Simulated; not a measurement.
Reaction (substitution at a C–C bond): `CCCC(C)O` + `[CH3][GeH2][SeH]` → `[CH3][GeH2][Se]C` + `CCCCO`

Computed with an electronic-structure code on PBE0-D4/def2-TZVP structures; ΔE is electronic, products minus reactants. CBS: MP2 limit from def2 TZ/QZ plus the TZ coupled-cluster correction, frozen cores. DFT in def2-TZVPP. For Ge, Se outer-core shells are correlated without core-valence functions, which leaves a few kJ/mol of doubt a bond. Scalar relativity is left out up to krypton. Each species was taken in one conformer, which may not be the lowest.

```tsv
level	ΔE (kJ/mol)
r2SCANh	22.8
MP2/def2-SVP	36.1
HF/def2-TZVPP	20.8
MP2/CBS(def2)	20.0
```

What does CCSD(T)/CBS give? (Best estimate.)

The program gave: +22.0 kJ/mol. The listed levels differ from it by 0.8, 14.1, -1.2, -2.0 kJ/mol.

Largest T1 diagnostic among the species: 0.010.

From BLYP to BHLYP (50 % exact exchange), in def2-TZVPP and without D4, ΔE moves by +7.5 kJ/mol. At CCSD(T), def2-SVP lies +15.7 kJ/mol from the extrapolated value and def2-TZVPP −0.2 kJ/mol.

CCSD(T)/CBS has its own doubt, a few kJ/mol and more with outer-core shells, so smaller differences from it don't rank the levels.

Wall times of runs on species here: PBE0-D4/def2-TZVP vibrational analysis (3 runs), 64 s to 7.1 min each. They ran on 2 to 4 threads of Arm Neoverse V1 (where recorded). Some shared hosts; development build.
